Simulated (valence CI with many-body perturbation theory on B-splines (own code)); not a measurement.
## Level structure of Bk LXV

Calculated by valence CI with perturbative core correlation (CI+MBPT): five valence electrons over a frozen Dirac-Fock core [Ar] 3d10, radial functions for each j: 11 s, 11 p, 10 d, 8 f, 5 g, 2 h, with the one-electron correlation potential Σ1, the two-electron term Σ2, the three-electron term Σ3, Breit, model QED; selected CI, second order for the rest, scaled by the run's own slope (own B-spline code, finite nucleus).

The last digits are not significant, and no measured levels were compared; by estimate large intervals hold to a few tenths of a per cent, small ones and those within an open d or f shell to about a per cent. Among the levels kept, up to 2100 cm⁻¹ of a level comes from second order outside the variational space, and about a tenth of that is noise between levels of different J, which matters for small intervals.

Levels 46 to 90 of 167, with energies above the lowest level, (4s^2 4p1/2^2 4p3/2) J=3/2. "Leading %" is the weight of the configuration and term that name the level; weights of strongly mixed levels are sums over their largest components and can fall short. In the jj column 3d3/2^4 stands for four electrons in 3d with j = 3/2.

```
No.  Configuration  Term     J  E (eV)  Leading %                     Leading jj   Second component
 46       4s²4p4d²   ⁴G°   7/2   973.3         47  4s^2 4p1/2 4d3/2 4d5/2 (88 %)  13 % 4s²4p4d² ²G°
 47       4s²4p4d²   ²D°   5/2   975.9         22  4s^2 4p1/2 4d3/2 4d5/2 (90 %)  18 % 4s²4p4d² ⁴F°
 48       4s²4p4d²   ²H°   9/2   977.1         46  4s^2 4p1/2 4d3/2 4d5/2 (80 %)  24 % 4s²4p4d² ²G°
 49       4s²4p4d²   ⁴D°   3/2   980.3         40  4s^2 4p1/2 4d3/2 4d5/2 (95 %)  19 % 4s²4p4d² ²D°
 50          4s4p⁴    ⁴P   3/2   981.7         79        4s 4p1/2 4p3/2^3 (95 %)      14 % 4s4p⁴ ²D
 51       4s²4p4d²   ⁴P°   1/2   982.4         49  4s^2 4p1/2 4d3/2 4d5/2 (98 %)  27 % 4s²4p4d² ⁴D°
 52          4s4p⁴    ²D   5/2   994.9         66        4s 4p1/2 4p3/2^3 (95 %)      29 % 4s4p⁴ ⁴P
 53       4s²4p²4f   ⁴G°   7/2   998.4         29  4s^2 4p1/2 4p3/2 4f5/2 (55 %)  11 % 4s²4p²4f ²G°
 54       4s²4p²4f   ⁴G°   5/2   998.6         34  4s^2 4p1/2 4p3/2 4f5/2 (79 %)  25 % 4s²4p²4f ²D°
 55       4s²4p²4f   ²G°   7/2   999.5         47  4s^2 4p1/2 4p3/2 4f5/2 (76 %)  11 % 4s²4p²4f ⁴G°
 56       4s²4p²4f   ²F°   5/2  1001.5         25  4s^2 4p1/2 4p3/2 4f5/2 (49 %)  11 % 4s²4p4d² ⁴F°
 57       4s²4p²4f   ⁴F°   3/2  1001.6         68  4s^2 4p1/2 4p3/2 4f5/2 (96 %)  14 % 4s²4p²4f ²D°
 58       4s²4p4d²   ²P°   3/2  1010.1         20  4s^2 4p1/2 4d3/2 4d5/2 (72 %)  19 % 4s²4p4d² ⁴D°
 59          4s4p⁴    ²P   1/2  1010.9         60        4s 4p1/2 4p3/2^3 (93 %)      33 % 4s4p⁴ ⁴P
 60          4s4p⁴    ²D   3/2  1012.1         44        4s 4p1/2 4p3/2^3 (92 %)      43 % 4s4p⁴ ²P
 61       4s²4p²4f   ²H°   9/2  1012.9         36  4s^2 4p1/2 4p3/2 4f5/2 (71 %)  26 % 4s²4p²4f ⁴G°
 62       4s²4p²4f   ²F°   5/2  1013.7         32  4s^2 4p1/2 4p3/2 4f5/2 (60 %)  11 % 4s²4p²4f ⁴F°
 63       4s²4p²4f   ²D°   3/2  1016.0         39  4s^2 4p1/2 4p3/2 4f5/2 (76 %)  23 % 4s²4p²4f ⁴D°
 64       4s²4p²4f   ²P°   1/2  1017.2         63  4s^2 4p1/2 4p3/2 4f5/2 (98 %)  36 % 4s²4p²4f ⁴D°
 65       4s²4p²4f   ⁴D°   7/2  1019.1         36  4s^2 4p1/2 4p3/2 4f7/2 (46 %)  16 % 4s²4p²4f ⁴G°
 66       4s²4p²4f   ⁴F°   9/2  1026.8         44  4s^2 4p1/2 4p3/2 4f7/2 (95 %)  34 % 4s²4p²4f ⁴G°
 67       4s²4p²4f   ²D°   5/2  1029.6         43  4s^2 4p1/2 4p3/2 4f7/2 (96 %)  34 % 4s²4p²4f ⁴D°
 68       4s²4p²4f   ²G°   7/2  1030.4         35  4s^2 4p1/2 4p3/2 4f7/2 (65 %)  20 % 4s²4p²4f ⁴F°
 69       4s²4p²4f   ²H°  11/2  1033.0         64  4s^2 4p1/2 4p3/2 4f7/2 (99 %)  35 % 4s²4p²4f ⁴G°
 70       4s²4p²4f   ²F°   7/2  1033.0         64  4s^2 4p1/2 4p3/2 4f7/2 (76 %)  10 % 4s²4p²4f ²G°
 71       4s²4p²4f   ²G°   9/2  1034.1         60  4s^2 4p1/2 4p3/2 4f7/2 (82 %)  14 % 4s²4p²4f ²H°
 72       4s²4p²4f   ²F°   5/2  1041.7         46  4s^2 4p1/2 4p3/2 4f7/2 (93 %)  33 % 4s²4p²4f ²D°
 73       4s²4p²4f   ²P°   3/2  1043.2         50  4s^2 4p1/2 4p3/2 4f7/2 (92 %)  35 % 4s²4p²4f ²D°
 74       4s4p²4d²    ⁴F   3/2  1047.9         43      4s 4p1/2^2 4d3/2^2 (98 %)   25 % 4s4p²4d² ⁶G
 75       4s4p²4d²    ⁴F   5/2  1055.9         23      4s 4p1/2^2 4d3/2^2 (97 %)   10 % 4s4p²4d² ⁶G
 76       4s4p²4d²    ⁴P   1/2  1066.7         44      4s 4p1/2^2 4d3/2^2 (97 %)   20 % 4s4p²4d² ⁶D
 77       4s²4p²4d    ²D   3/2  1076.7         30      4s^2 4p3/2^2 4d3/2 (91 %)   26 % 4s²4p²4d ⁴P
 78       4s²4p²4d    ²F   5/2  1077.6         26      4s^2 4p3/2^2 4d3/2 (95 %)   26 % 4s²4p²4d ⁴D
 79       4s²4p²4d    ²F   7/2  1078.4         43      4s^2 4p3/2^2 4d3/2 (98 %)   28 % 4s²4p²4d ²G
 80       4s²4p²4d    ⁴P   1/2  1079.0         48      4s^2 4p3/2^2 4d3/2 (93 %)   22 % 4s²4p²4d ²P
 81       4s²4p4d²   ⁴D°   7/2  1079.6         32      4s^2 4p1/2 4d5/2^2 (85 %)  27 % 4s²4p4d² ²F°
 82       4s²4p4d²   ²G°   9/2  1080.8         32      4s^2 4p1/2 4d5/2^2 (89 %)  24 % 4s²4p4d² ⁴G°
 83       4s²4p4d²   ²P°   3/2  1081.9         28      4s^2 4p1/2 4d5/2^2 (92 %)  23 % 4s²4p4d² ²D°
 84       4s²4p4d²   ²F°   5/2  1082.8         39      4s^2 4p1/2 4d5/2^2 (94 %)  25 % 4s²4p4d² ²D°
 85       4s²4p²4d    ²D   3/2  1091.9         70      4s^2 4p3/2^2 4d3/2 (96 %)   11 % 4s²4p²4d ⁴F
 86       4s²4p4d²   ²P°   1/2  1094.2         69      4s^2 4p1/2 4d5/2^2 (97 %)  21 % 4s²4p4d² ⁴D°
 87       4s4p²4d²    ⁴F   7/2  1137.0         25  4s 4p1/2^2 4d3/2 4d5/2 (87 %)   12 % 4s4p²4d² ⁶F
 88       4s4p²4d²    ⁴F   5/2  1139.6         21  4s 4p1/2^2 4d3/2 4d5/2 (90 %)   12 % 4s4p²4d² ⁶G
 89       4s²4p²4d    ²F   7/2  1141.9         50      4s^2 4p3/2^2 4d5/2 (98 %)   38 % 4s²4p²4d ⁴D
 90       4s²4p²4d    ⁴F   9/2  1142.2         24  4s 4p1/2^2 4d3/2 4d5/2 (44 %)   15 % 4s²4p²4d ²G
```

Where two levels of one J and parity lie close, their mixing, g and order are uncertain.

Run time: the calculation behind this took 4.8 min (wall time) on one thread of Arm Neoverse V1. The host was shared with other jobs, which can slow a run.
